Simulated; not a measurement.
A short molecular-dynamics run on Ru₃C₉Se₂O₉ (relaxed from a model of Ru3(CO)9Se2, whose bonding it doesn't keep).

```yaml
crystal:
  periodic: [false, false, false]
  atoms:
    - {symbol: Ru, position_ang: [0.590529, -1.061555, 0.656154]}
    - {symbol: C, position_ang: [0.036371, -2.855070, 0.432037]}
    - {symbol: O, position_ang: [-0.320300, -3.949857, 0.298739]}
    - {symbol: C, position_ang: [0.688633, -1.181881, 2.540363]}
    - {symbol: O, position_ang: [0.731527, -1.252523, 3.696524]}
    - {symbol: C, position_ang: [2.433548, -1.339451, 0.303557]}
    - {symbol: O, position_ang: [3.554985, -1.621801, 0.180037]}
    - {symbol: Ru, position_ang: [-1.986949, 0.155967, 0.509621]}
    - {symbol: C, position_ang: [-3.047828, 1.519374, -0.236916]}
    - {symbol: O, position_ang: [-3.682503, 2.367322, -0.709306]}
    - {symbol: C, position_ang: [-2.528833, 0.380921, 2.320925]}
    - {symbol: O, position_ang: [-2.851503, 0.519549, 3.424971]}
    - {symbol: C, position_ang: [-3.196991, -1.286586, 0.227031]}
    - {symbol: O, position_ang: [-3.928345, -2.167669, 0.050763]}
    - {symbol: Ru, position_ang: [1.331326, 0.989682, -1.213778]}
    - {symbol: C, position_ang: [2.238509, 0.165362, -2.682082]}
    - {symbol: O, position_ang: [2.773615, -0.331120, -3.579376]}
    - {symbol: C, position_ang: [2.913569, 1.849403, -0.568914]}
    - {symbol: O, position_ang: [3.861444, 2.382261, -0.174512]}
    - {symbol: C, position_ang: [0.668180, 2.452956, -2.167403]}
    - {symbol: O, position_ang: [0.232446, 3.356339, -2.747796]}
    - {symbol: Se, position_ang: [0.144212, 1.451556, 0.972163]}
    - {symbol: Se, position_ang: [-0.655621, -0.543180, -1.532794]}
basis:
  gaussian: {orbitals: def2-SVP, fitting: {mean_field: def2-universal-jkfit}}
hamiltonian: {xc: {name: revPBE}}
md: {timestep: 2 fs, n_steps: 25, ensemble: nvt_nose_hoover, temperature: 1000, initial_velocities: maxwell_boltzmann, seed: 123}
scf: {omitted_lower_state_checks: [starts]}
```

```sh
$ dft run in.yaml --threads 2 --pin off --events-out ev --progress --plain --max-ram 22528MiB --backend cuda --devices 0, --max-vram 18GiB
```

```tsv
step	time (fs)	potential energy (eV)	kinetic (eV)	T (K)	conserved (eV)
0	0.0	-166166.3562	2.7145	1000	-166163.6418
1	2.0	-166166.0542	2.4545	904	-166163.5997
2	4.0	-166165.6646	2.1011	774	-166163.5638
3	6.0	-166165.6978	2.1073	776	-166163.5913
4	8.0	-166165.7802	2.1544	794	-166163.6275
5	10.0	-166165.3962	1.7880	659	-166163.6111
6	12.0	-166164.8552	1.3107	483	-166163.5488
7	14.0	-166164.9564	1.3712	505	-166163.5911
8	16.0	-166165.1726	1.5486	571	-166163.6325
9	18.0	-166164.8935	1.3126	484	-166163.5923
10	20.0	-166164.6435	1.1020	406	-166163.5558
11	22.0	-166164.9362	1.3698	505	-166163.5844
12	24.0	-166165.3727	1.7665	651	-166163.6294
13	26.0	-166165.3233	1.7403	641	-166163.6126
14	28.0	-166165.0749	1.5565	573	-166163.5546
15	30.0	-166165.3701	1.8194	670	-166163.5941
16	32.0	-166165.7183	2.1390	788	-166163.6319
17	34.0	-166165.5362	1.9937	734	-166163.6050
18	36.0	-166165.1686	1.6740	617	-166163.5663
19	38.0	-166165.1622	1.6665	614	-166163.5764
20	40.0	-166165.3717	1.8415	678	-166163.6209
21	42.0	-166165.1848	1.6662	614	-166163.6198
22	44.0	-166164.6722	1.2228	450	-166163.5598
23	46.0	-166164.6431	1.1904	439	-166163.5713
24	48.0	-166164.9565	1.4604	538	-166163.6243
25	50.0	-166164.8652	1.3937	513	-166163.6106
```

Velocities are drawn at the set temperature; a run this short doesn't reach equilibrium. The conserved energy moves by 0.09 eV, a sign that the time step is too long.

In the def2 sets Ru takes a core potential; there is no spin–orbit coupling.

Frames (Å, forces in eV/Å):

```xyz
23
time=0.0 fs
Ru    0.591   -1.062    0.656   -0.116    0.179   -0.107
C     0.036   -2.855    0.432    0.055    0.062    0.020
O    -0.320   -3.950    0.299   -0.087   -0.330   -0.031
C     0.689   -1.182    2.540    0.023   -0.018   -0.080
O     0.732   -1.253    3.697    0.028   -0.036    0.339
C     2.434   -1.339    0.304   -0.082    0.017    0.012
O     3.555   -1.622    0.180    0.324   -0.109   -0.014
Ru   -1.987    0.156    0.510    0.232   -0.058   -0.028
C    -3.048    1.519   -0.237    0.020   -0.055    0.038
O    -3.683    2.367   -0.709   -0.190    0.231   -0.124
C    -2.529    0.381    2.321   -0.010    0.001   -0.085
O    -2.852    0.520    3.425   -0.101    0.040    0.310
C    -3.197   -1.287    0.227    0.022    0.081    0.016
O    -3.928   -2.168    0.051   -0.215   -0.244   -0.046
Ru    1.331    0.990   -1.214   -0.096   -0.162    0.159
C     2.239    0.165   -2.682   -0.037    0.059    0.045
O     2.774   -0.331   -3.579    0.157   -0.137   -0.256
C     2.914    1.849   -0.569   -0.067   -0.015   -0.048
O     3.861    2.382   -0.175    0.273    0.153    0.106
C     0.668    2.453   -2.167    0.055   -0.052    0.025
O     0.232    3.356   -2.748   -0.112    0.260   -0.172
Se    0.144    1.452    0.972    0.001    0.160    0.079
Se   -0.656   -0.543   -1.533   -0.077   -0.029   -0.158
23
time=4.0 fs
Ru    0.587   -1.057    0.660   -0.042    1.003    0.210
C     0.009   -2.802    0.411   -0.352   -3.450   -0.203
O    -0.306   -3.947    0.295    0.465    2.508    0.179
C     0.644   -1.179    2.562    0.477   -0.228    0.083
O     0.778   -1.279    3.713   -0.257    0.081   -0.179
C     2.475   -1.323    0.371   -4.061    0.719    0.342
O     3.549   -1.644    0.229    3.835   -0.992   -0.374
Ru   -1.988    0.141    0.532    0.374    0.571   -1.554
C    -3.076    1.517   -0.235    0.417   -0.265    0.263
O    -3.690    2.387   -0.692   -0.191    0.115   -0.103
C    -2.500    0.397    2.278   -2.028    0.227    5.906
O    -2.863    0.510    3.442    1.502   -0.293   -4.632
C    -3.212   -1.294    0.216    0.820    0.912    0.457
O    -3.950   -2.151    0.036   -1.003   -1.150   -0.308
Ru    1.328    0.976   -1.216   -0.108    0.455   -0.860
C     2.338    0.194   -2.681   -2.102    0.958    2.215
O     2.798   -0.306   -3.585    1.607   -1.237   -2.400
C     2.872    1.811   -0.619    3.737    2.445    2.090
O     3.844    2.378   -0.184   -2.954   -1.807   -1.476
C     0.645    2.480   -2.199    1.391   -2.982    1.877
O     0.234    3.374   -2.759   -1.153    2.494   -1.573
Se    0.153    1.452    0.955   -0.177    0.234    0.186
Se   -0.657   -0.531   -1.547   -0.197   -0.318   -0.145
23
time=10.0 fs
Ru    0.581   -1.048    0.666   -0.392    1.226    0.790
C    -0.036   -2.793    0.377    1.362    1.070    0.390
O    -0.280   -3.907    0.292   -0.923   -2.054   -0.344
C     0.590   -1.180    2.599    1.058   -0.439    0.126
O     0.843   -1.317    3.732   -0.686    0.246   -0.773
C     2.470   -1.291    0.476    2.133   -1.787   -0.972
O     3.587   -1.687    0.300   -2.491    1.256    0.694
Ru   -1.989    0.121    0.561   -0.028    1.313   -2.201
C    -3.109    1.510   -0.226    0.342    0.298    0.232
O    -3.704    2.415   -0.666    0.351   -0.847    0.271
C    -2.499    0.423    2.332    0.648   -0.952   -2.865
O    -2.858    0.492    3.400   -1.167    0.610    3.870
C    -3.221   -1.290    0.209   -0.684   -0.789    0.389
O    -3.997   -2.142    0.008    0.571    0.607    0.001
Ru    1.322    0.956   -1.223    0.468    1.262   -1.490
C     2.444    0.248   -2.646   -0.884   -1.980   -2.477
O     2.856   -0.281   -3.622   -0.160    1.325    2.089
C     2.884    1.804   -0.650   -2.266   -0.870   -0.106
O     3.778    2.346   -0.220    3.072    1.701    1.133
C     0.633    2.471   -2.215   -0.554    1.597   -0.880
O     0.224    3.429   -2.795    1.008   -2.516    1.476
Se    0.166    1.453    0.931   -0.455    0.260    0.414
Se   -0.660   -0.514   -1.568   -0.324   -0.537    0.235
23
time=16.0 fs
Ru    0.574   -1.034    0.674   -0.085    1.038    1.068
C    -0.045   -2.768    0.352    1.234   -0.305    0.400
O    -0.270   -3.900    0.282   -0.706   -0.742   -0.311
C     0.566   -1.193    2.635    1.091   -0.298   -1.056
O     0.894   -1.350    3.738   -0.667    0.162    0.042
C     2.502   -1.301    0.557   -0.259   -1.089   -0.847
O     3.588   -1.709    0.383   -0.593    0.631    0.476
Ru   -1.990    0.105    0.582   -0.162    1.580   -2.745
C    -3.132    1.509   -0.210    0.668    0.031    0.416
O    -3.711    2.427   -0.636    0.234   -0.751    0.194
C    -2.487    0.424    2.332   -0.542   -0.901    0.546
O    -2.872    0.485    3.424   -0.076    0.475    0.713
C    -3.244   -1.302    0.214   -0.239   -0.327    0.490
O    -4.035   -2.125   -0.020    0.285    0.263   -0.036
Ru    1.317    0.941   -1.234    0.367    1.605   -2.061
C     2.517    0.255   -2.664   -2.284   -0.733   -0.024
O     2.917   -0.236   -3.627    0.942    0.069   -0.253
C     2.851    1.784   -0.675    0.200    0.633    1.123
O     3.763    2.342   -0.238    0.997    0.451    0.132
C     0.614    2.490   -2.245    0.325   -0.196    0.210
O     0.229    3.442   -2.807    0.337   -1.103    0.609
Se    0.177    1.455    0.908   -0.605    0.294    0.516
Se   -0.664   -0.499   -1.589   -0.462   -0.786    0.398
23
time=22.0 fs
Ru    0.567   -1.017    0.686    0.382    0.373    0.954
C    -0.021   -2.751    0.339    0.317   -3.151    0.254
O    -0.276   -3.910    0.266    0.059    2.223   -0.142
C     0.573   -1.215    2.645    1.117   -0.161   -0.719
O     0.930   -1.380    3.741   -0.790    0.160   -0.314
C     2.518   -1.340    0.615   -3.512    0.437   -0.459
O     3.583   -1.720    0.475    2.440   -0.598    0.050
Ru   -1.991    0.094    0.594   -0.277    1.405   -2.601
C    -3.135    1.508   -0.182    0.859   -0.361    0.515
O    -3.714    2.423   -0.601    0.009   -0.360    0.040
C    -2.486    0.400    2.331   -2.077   -0.396    5.073
O    -2.892    0.489    3.474    1.522    0.042   -3.840
C    -3.272   -1.322    0.234    0.841    0.778    0.538
O    -4.069   -2.103   -0.050   -0.591   -0.644   -0.203
Ru    1.314    0.931   -1.252    0.086    1.516   -2.075
C     2.525    0.241   -2.684   -2.403   -0.232    0.639
O     2.999   -0.188   -3.637    1.107   -0.224   -0.747
C     2.817    1.777   -0.673    3.500    2.369    2.160
O     3.776    2.351   -0.249   -2.009   -1.274   -1.047
C     0.606    2.498   -2.267    1.306   -2.527    1.536
O     0.241    3.436   -2.808   -0.594    1.184   -0.722
Se    0.186    1.458    0.887   -0.722    0.363    0.607
Se   -0.670   -0.487   -1.608   -0.571   -0.920    0.504
23
time=26.0 fs
Ru    0.563   -1.004    0.696    0.574   -0.634    0.776
C     0.003   -2.785    0.335    0.895    1.304    0.565
O    -0.280   -3.893    0.253   -0.643   -1.615   -0.388
C     0.596   -1.232    2.639    0.911    0.009   -0.383
O     0.945   -1.397    3.741   -0.764    0.129   -0.536
C     2.478   -1.361    0.647    1.547   -0.874   -1.080
O     3.606   -1.734    0.538   -2.428    0.939    0.571
Ru   -1.992    0.090    0.597   -0.714    1.095   -1.472
C    -3.123    1.503   -0.156    0.490    0.007    0.333
O    -3.715    2.416   -0.577    0.258   -0.678    0.185
C    -2.516    0.376    2.405    0.943   -0.902   -3.288
O    -2.888    0.493    3.467   -1.064    0.578    3.364
C    -3.280   -1.325    0.255   -0.233   -0.128   -0.155
O    -4.097   -2.095   -0.072    0.643    0.492    0.362
Ru    1.312    0.928   -1.269    0.479    1.589   -1.530
C     2.492    0.229   -2.685   -0.049   -1.364   -2.687
O     3.067   -0.159   -3.654   -1.057    1.113    2.703
C     2.844    1.807   -0.639   -2.460   -1.400   -0.804
O     3.764    2.344   -0.269    3.309    1.954    1.350
C     0.620    2.467   -2.259   -0.042    1.126   -0.556
O     0.242    3.444   -2.816    0.723   -2.277    1.239
Se    0.190    1.462    0.875   -0.776    0.346    0.663
Se   -0.676   -0.482   -1.620   -0.543   -0.810    0.769
23
time=32.0 fs
Ru    0.559   -0.988    0.714    1.058   -1.716    0.171
C     0.059   -2.803    0.342   -0.179    0.390    0.405
O    -0.298   -3.899    0.226    0.028   -0.246   -0.221
C     0.650   -1.257    2.621    0.280    0.345   -0.293
O     0.954   -1.422    3.732   -0.433   -0.026   -0.193
C     2.456   -1.411    0.669    1.440    0.003   -0.762
O     3.595   -1.738    0.642   -2.075    0.493    0.267
Ru   -1.996    0.086    0.597   -0.641    0.383   -0.423
C    -3.096    1.497   -0.108   -0.007    0.274   -0.012
O    -3.711    2.392   -0.538    0.339   -0.617    0.246
C    -2.536    0.318    2.432    0.057    0.035   -0.210
O    -2.904    0.510    3.521    0.129   -0.099   -0.260
C    -3.298   -1.333    0.282   -0.403   -0.151   -0.742
O    -4.127   -2.073   -0.097    0.914    0.657    0.680
Ru    1.310    0.927   -1.298    0.206    1.019   -0.788
C     2.441    0.182   -2.746    0.089    0.030   -0.732
O     3.150   -0.099   -3.635   -0.749    0.189    1.096
C     2.830    1.821   -0.605    0.979    0.182   -0.313
O     3.803    2.367   -0.274   -0.310   -0.027    0.203
C     0.640    2.446   -2.260    0.129    0.672   -0.366
O     0.257    3.415   -2.806    0.398   -1.398    0.737
Se    0.193    1.468    0.858   -0.738    0.318    0.621
Se   -0.686   -0.476   -1.634   -0.511   -0.709    0.890
23
time=38.0 fs
Ru    0.558   -0.977    0.731    1.469   -2.344   -0.668
C     0.110   -2.809    0.360   -1.872   -2.145   -0.123
O    -0.315   -3.911    0.195    1.338    2.541    0.285
C     0.713   -1.273    2.595   -0.292    0.532    0.138
O     0.954   -1.448    3.718   -0.126   -0.120   -0.008
C     2.458   -1.457    0.668   -3.444    1.885   -0.639
O     3.553   -1.734    0.753    3.039   -1.063    0.256
Ru   -2.003    0.083    0.596   -0.249   -0.360    0.463
C    -3.067    1.495   -0.060    0.151   -0.473    0.073
O    -3.702    2.357   -0.494   -0.365    0.578   -0.211
C    -2.550    0.261    2.439   -1.214    1.560    4.206
O    -2.921    0.525    3.580    1.604   -1.391   -4.975
C    -3.322   -1.341    0.290    1.369    1.497   -0.219
O    -4.142   -2.040   -0.110   -0.831   -0.912   -0.038
Ru    1.309    0.929   -1.329    0.036    0.276    0.047
C     2.387    0.135   -2.825   -0.683    1.185    1.584
O     3.223   -0.034   -3.594    0.530   -0.576   -0.927
C     2.831    1.832   -0.587    3.558    1.361   -0.150
O     3.844    2.396   -0.272   -3.212   -1.582   -0.531
C     0.669    2.434   -2.265    1.342   -2.493    1.342
O     0.277    3.365   -2.785   -1.093    2.354   -1.359
Se    0.193    1.475    0.845   -0.643    0.228    0.508
Se   -0.699   -0.474   -1.645   -0.412   -0.540    0.949
23
time=44.0 fs
Ru    0.562   -0.974    0.747    0.977   -2.540   -1.363
C     0.116   -2.856    0.379    0.035    3.655    0.742
O    -0.309   -3.883    0.167   -0.676   -2.897   -0.577
C     0.768   -1.273    2.572   -0.705    0.513    0.668
O     0.951   -1.476    3.704    0.116   -0.111    0.039
C     2.400   -1.460    0.652    3.564    0.331    0.423
O     3.547   -1.746    0.869   -3.203    0.475   -0.779
Ru   -2.010    0.079    0.597    0.279   -0.931    1.252
C    -3.037    1.484   -0.010   -0.745    0.329   -0.470
O    -3.699    2.332   -0.452   -0.056    0.320   -0.011
C    -2.587    0.239    2.532    2.380   -0.878   -6.721
O    -2.911    0.517    3.557   -1.773    1.104    5.427
C    -3.318   -1.315    0.288   -0.536    0.009   -1.107
O    -4.166   -2.020   -0.120    0.939    0.538    0.795
Ru    1.309    0.932   -1.361    0.474   -1.209    1.156
C     2.328    0.119   -2.872    3.282    1.034   -0.627
O     3.296    0.021   -3.564   -2.934   -0.314    1.319
C     2.907    1.868   -0.579   -4.318   -3.109   -2.676
O     3.837    2.401   -0.275    4.070    2.537    1.774
C     0.724    2.377   -2.247   -1.275    3.116   -1.815
O     0.282    3.345   -2.782    0.823   -1.792    0.920
Se    0.190    1.484    0.833   -0.462    0.082    0.445
Se   -0.713   -0.474   -1.651   -0.257   -0.264    1.186
23
time=50.0 fs
Ru    0.569   -0.980    0.758    0.697   -1.849   -1.818
C     0.110   -2.830    0.413   -1.578   -0.833   -0.448
O    -0.309   -3.894    0.131    0.984    1.415    0.527
C     0.804   -1.259    2.568   -0.913    0.326    0.499
O     0.951   -1.507    3.691    0.294   -0.093    0.525
C     2.417   -1.448    0.645    0.230    0.923    0.179
O     3.491   -1.753    0.970    0.297   -0.314   -0.385
Ru   -2.016    0.072    0.602    0.907   -1.058    1.350
C    -3.025    1.480    0.027   -0.758    0.302   -0.568
O    -3.698    2.314   -0.411   -0.359    0.769   -0.157
C    -2.578    0.209    2.500   -0.279    1.461    1.829
O    -2.924    0.519    3.602    0.873   -1.214   -2.994
C    -3.323   -1.284    0.257   -0.362    0.013   -0.699
O    -4.176   -1.992   -0.116    0.477    0.191    0.446
Ru    1.310    0.931   -1.389    0.832   -1.392    1.605
C     2.343    0.134   -2.924   -0.677    1.274    2.209
O     3.320    0.069   -3.514    1.100   -0.717   -1.590
C     2.913    1.845   -0.632    2.434    1.099    0.036
O     3.879    2.439   -0.252   -3.016   -1.744   -0.894
C     0.754    2.386   -2.268    0.254   -0.793    0.332
O     0.298    3.303   -2.769   -1.026    2.443   -1.400
Se    0.185    1.493    0.824   -0.307   -0.019    0.288
Se   -0.729   -0.475   -1.652   -0.103   -0.192    1.128
```

Run time 73 s (2 threads of AMD EPYC 7R13 on a shared host and a share (18 GiB) of an NVIDIA H100 80GB HBM3).
